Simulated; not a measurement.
Program: an electronic-structure code. Geometries: PBE0-D4/def2-TZVP. ΔE: electronic, gas phase. CCSD(T)/CBS is the MP2 limit (def2-TZVPP, def2-QZVPP) plus CCSD(T) − MP2 in def2-TZVPP, frozen cores. Double bonds are as drawn, so ΔE can hold a change between cis and trans. Scalar relativity is left out up to krypton. One conformer a species, not always the lowest.

`C[SiH2][O][ZnH]` + `C/C=C(/C)F` → `C/C(F)=[CH]\[ZnH]` + `CO[SiH2]C`  (formal exchange of groups at a Zn–O bond)

`C[SiH2][O][ZnH]`:

```xyz
10

C     0.448   -0.845   -1.499
Si    0.203    0.542   -0.280
O    -0.408   -0.028    1.112
Zn   -1.009    0.342    2.728
H     0.859   -0.461   -2.437
H     1.140   -1.593   -1.105
H    -0.500   -1.341   -1.722
H    -0.711    1.565   -0.876
H     1.514    1.220   -0.040
H    -1.534    0.599    4.120
```

`C/C=C(/C)F`:

```xyz
12

C    -1.613   -0.655   -0.889
C    -0.610    0.239   -0.246
C     0.561   -0.143    0.240
C     1.603    0.684    0.889
F     0.923   -1.444    0.172
H    -1.820   -0.338   -1.915
H    -1.267   -1.688   -0.915
H    -2.565   -0.627   -0.350
H    -0.841    1.295   -0.161
H     1.290    1.727    0.934
H     2.543    0.620    0.335
H     1.796    0.329    1.906
```

`C/C(F)=[CH]\[ZnH]`:

```xyz
10

C    -1.316   -0.251    0.223
C    -0.304    0.230   -0.752
F    -0.912    0.569   -1.916
C     1.011    0.356   -0.629
Zn    1.991   -0.085    0.957
H    -0.854   -0.532    1.169
H    -2.060    0.528    0.412
H    -1.848   -1.117   -0.180
H     1.515    0.740   -1.515
H     2.777   -0.438    2.230
```

`CO[SiH2]C`:

Z-matrix (Å, degrees):
```
C
O 1 1.406
H 1 1.092 2 108.4
H 1 1.097 2 111.7 3 -119.3
H 1 1.096 2 111.6 3 119.1
Si 2 1.646 1 122.9 3 170.6
C 6 1.864 2 112.5 1 66.4
H 6 1.493 2 109.3 1 -54.7
H 6 1.483 2 105.4 1 -172.6
H 7 1.093 6 111.6 2 -62.6
H 7 1.093 6 111.1 2 58.5
H 7 1.094 6 110.0 2 178.1
```

```tsv
species	CCSD/CBS(def2) energy (Eh)
`C[SiH2][O][ZnH]`	-2184.32945
`C/C=C(/C)F`	-256.16149
`C/C(F)=[CH]\[ZnH]`	-1995.25309
`CO[SiH2]C`	-445.18196
```

**Question.** Work out ΔE.

**Answer.** ΔE = (-1995.25309) + (-445.18196) − (-2184.32945) − (-256.16149) = 0.05589 Eh = +146.7 kJ/mol. CCSD(T)/CBS gives +144.0 kJ/mol.

Largest T1 diagnostic among the species: 0.015.

In def2-TZVPP, CCSD(T) changes the Hartree–Fock value by −8.0 kJ/mol (the triples alone add −2.8 kJ/mol) and MP2 changes it by −5.0 kJ/mol. From PBE to PBE0 (25 % exact exchange), in def2-TZVPP and without D4, ΔE moves by +5.0 kJ/mol.

Wall times of runs on species here (10 to 12 atoms): PBE0-D4/def2-TZVPP single point (4 runs), 1.2 to 4.6 s each on 2 to 4 threads; MP2/def2-QZVPP single point (2 runs), 12 to 18 s each on 4 threads; PBE0-D4/def2-TZVP relaxation (4 runs), 8 to 55 s each on 2 to 4 threads, plus one NVIDIA H100 GPU for one of the runs; CCSD(T)/def2-TZVPP single point (2 runs), 39 s to 1.7 min each on 4 threads; PBE0-D4/def2-TZVP vibrational analysis (3 runs), 74 s to 2.3 min each on 2 to 4 threads, plus one NVIDIA H100 GPU for one of the runs. They ran on various AMD EPYC, Arm Neoverse and Intel Xeon processors. The hosts and some GPUs were shared, so the times are rough. The program was a development build.
